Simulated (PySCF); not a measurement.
**Vertical excitation energies**

Compound: Cu(PH3)(vinyl), C2H6CuP (singlet state).
Bonds: Cu1–P2, Cu1–C6, C6–C7. Hydrogens: H3, H4, H5 on P2; H8 on C6; H9, H10 on C7.

Level of theory: PySCF, TDDFT CAM-B3LYP/def2-SVPD, vertical, gas phase, core orbitals frozen in the response. Isolated species at its PBE0-D3(BJ)/def2-SVP geometry, gas phase.

```json
{"state": "S1", "λ (nm)": "284.4", "E (eV)": "4.36", "f": "0.035", "main configurations (H = HOMO, L = LUMO)": "H→L (92%)"}
{"state": "S2", "λ (nm)": "280.0", "E (eV)": "4.43", "f": "0.030", "main configurations (H = HOMO, L = LUMO)": "H→L+1 (91%)"}
{"state": "S3", "λ (nm)": "251.8", "E (eV)": "4.92", "f": "0.0011", "main configurations (H = HOMO, L = LUMO)": "H-1→L+1 (79%), H-6→L+1 (14%)"}
{"state": "S4", "λ (nm)": "246.8", "E (eV)": "5.02", "f": "0.0078", "main configurations (H = HOMO, L = LUMO)": "H→L+2 (46%), H-1→L (37%), H-6→L (9%)"}
{"state": "S5", "λ (nm)": "237.5", "E (eV)": "5.22", "f": "0.127", "main configurations (H = HOMO, L = LUMO)": "H-1→L (36%), H→L+2 (35%), H-5→L+1 (14%)"}
{"state": "S6", "λ (nm)": "230.2", "E (eV)": "5.39", "f": "0.0001", "main configurations (H = HOMO, L = LUMO)": "H-3→L+1 (49%), H-4→L (42%)"}
{"state": "S7", "λ (nm)": "229.9", "E (eV)": "5.39", "f": "0.0006", "main configurations (H = HOMO, L = LUMO)": "H-4→L+1 (46%), H-3→L (44%)"}
{"state": "S8", "λ (nm)": "225.0", "E (eV)": "5.51", "f": "0.0002", "main configurations (H = HOMO, L = LUMO)": "H-2→L (35%), H-1→L+2 (23%), H-5→L (16%)"}
{"state": "S9", "λ (nm)": "223.9", "E (eV)": "5.54", "f": "0.0007", "main configurations (H = HOMO, L = LUMO)": "H-4→L (29%), H-5→L (22%), H-3→L+1 (20%)"}
{"state": "S10", "λ (nm)": "223.1", "E (eV)": "5.56", "f": "0.0044", "main configurations (H = HOMO, L = LUMO)": "H-3→L (48%), H-4→L+1 (33%)"}
{"state": "S11", "λ (nm)": "221.5", "E (eV)": "5.60", "f": "0.020", "main configurations (H = HOMO, L = LUMO)": "H-1→L+2 (33%), H-3→L+1 (18%), H-5→L (16%)"}
{"state": "S12", "λ (nm)": "218.4", "E (eV)": "5.68", "f": "0.0037", "main configurations (H = HOMO, L = LUMO)": "H-5→L (24%), H→L+7 (19%), H→L+4 (16%)"}
{"state": "S13", "λ (nm)": "212.1", "E (eV)": "5.85", "f": "0.174", "main configurations (H = HOMO, L = LUMO)": "H-2→L+1 (44%), H-5→L+1 (14%), H-1→L (10%)"}
{"state": "S14", "λ (nm)": "206.9", "E (eV)": "5.99", "f": "0.052", "main configurations (H = HOMO, L = LUMO)": "H-5→L+1 (49%), H-2→L+1 (23%)"}
```

Triplets (Tamm–Dancoff): T1 3.88 eV, H→L (84%); T2 3.95 eV, H-1→L (46%), H-1→L+7 (33%), H-1→L+4 (13%); T3 4.03 eV, H→L+1 (86%); T4 4.73 eV, H→L+2 (78%).

The lowest singlet comes at 284 nm (421 kJ/mol) in the ultraviolet; it is of moderate strength; its leading configuration is HOMO→LUMO (92%). The strongest level in the table is S13 at 5.85 eV (212 nm, f = 0.174). S6/S7 lie within about 0.01 eV of each other. For S1 the Löwdin share of copper is 32% in HOMO and 34% in LUMO. Weighted by f, the mean energy of these states is 5.45 eV. The listed states span 1.63 eV, and the widest gap between neighbours is 0.50 eV (S2 to S3). Orbital energies (eV): HOMO-3 -9.36, HOMO-2 -9.26, HOMO-1 -7.60, HOMO -7.29, LUMO 0.18, LUMO+1 0.21, LUMO+2 0.34. No computed singlet lies in the visible range (380 to 750 nm); the lowest, at 284 nm, stands 1.10 eV above its violet end (3.26 eV). Orbitals of the list HOMO-3 to LUMO+2 that lie within 0.01 eV of each other are written together with a slash and their weights summed (≥ marks a lower bound); for degenerate orbitals outside that list single weights are arbitrary. The window holds the lowest 15 singlets. The highest level found (6.15 eV, f 0.0008 so far) is left out, since the window may have cut off a degenerate partner.

The TDDFT CAM-B3LYP/def2-SVPD run behind this (10 atoms in its input) took 28 s of wall time on one thread of Arm Neoverse V1, with a peak memory of 0.76 GiB. The host was shared, so the time is rough.
